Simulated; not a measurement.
cerium atom (Ce), triplet (core potentials on Ce).

The program was given this input:
Input:
```yaml
crystal:
  periodic: [false, false, false]
  atoms:
    - {symbol: Ce, position_ang: [0.00000000, 0.00000000, 0.00000000]}
basis:
  gaussian:
    orbitals: def2-TZVPP
hamiltonian:
  xc: {name: SVWN5}
magnetization: {spin_polarized: true, initial_magnetization: 2}
```

Question: Give the total energy at the level the program with SVWN5/def2-TZVPP.

Answer: -474.3612 Eh

Question: Give the number of basis functions at the level SVWN5/def2-TZVPP.

Answer: 102

Question: Give the <S^2> at the level SVWN5/def2-TZVPP.

Answer: 2.004
